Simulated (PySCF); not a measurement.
# Finite-field polarisability of S⁻ (sulfur, charge -1)

[Ne] 3s2 3p5, 2P determinant. All numbers are calculated (PySCF 2.14, scalar relativity by spin-free X2C-1e, in aug-cc-pCVTZ-DK with one added diffuse shell each of s, p, d, f type (9s8p6d4f, 91 functions)). Frozen: [Ne]. Energy changes in a uniform field (μhartree):

```csv
axis,F (au),HF,MP2,CCSD,CCSD(T)
x,0.0023,-104.445,-120.941,-117.807,-123.561
x,0.0046,-418.314,-484.732,-472.236,-495.504
y,0.0019,-102.459,-123.663,-117.654,-125.723
y,0.0038,-411.613,-497.809,-473.286,-506.256
```

By symmetry the remaining axis equals y.

(1) Derive α along x at CCSD(T) from the two fields.

(2) And the mean polarisability at each level?

Answers

(1) With ΔE = −αF²/2 − γF⁴/24, α = −(16 ΔE(F) − ΔE(2F))/(6F²) = 46.68 bohr³.

(2) The components xx, yy, zz at CCSD(T) are 46.68, 69.50, 69.50, the third axis being equal by symmetry to one of the two computed. Means: HF 50.94, MP2 60.81, CCSD 58.21, CCSD(T) 61.89 bohr³.

Timing: the PySCF run behind this took 4 min (wall time) on one thread of Arm Neoverse N1. The host was shared with other jobs. Work shared with other runs, such as the integrals, isn't counted.
